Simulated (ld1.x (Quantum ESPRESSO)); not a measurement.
## Cu (Z = 29): ultrasoft pseudisation with PBE, scalar-relativistic reference atom.

Cu, ultrasoft, made with ld1.x (Quantum ESPRESSO) 7.5 (PBE, scalar-relativistic). Core [Ne] 3s2, reference 3p6 3d10 4s1 4p0. Waves: 4s (bound): rcut 2.10, rcutus 2.25 bohr; 4s channel at 0.2 Ry: rcut 2.10, rcutus 2.25 bohr; 3p (bound): rcut 0.30, rcutus 0.35 bohr; 4p (bound, empty): rcut 0.30, rcutus 0.35 bohr; 3d (bound): rcut 1.20, rcutus 1.45 bohr; 3d channel at 0.05 Ry: rcut 1.20, rcutus 1.45 bohr. Local part: all-electron potential smoothed inside 0.90 bohr (lloc = -1). Core correction: Bessel-smoothed model core, default radius (core density twice the valence density). Augmentation charge: PSQ, radius 0.35 bohr.

Task: Does this generation succeed?

Result: No. ld1.x (Quantum ESPRESSO) 7.5 stopped with "find_q: problem finding q": no Bessel wave vectors were found that match the logarithmic derivative at the chosen radius.

Cost: the calculation behind this lasted 0.11 s of wall time on one thread (processor not recorded).
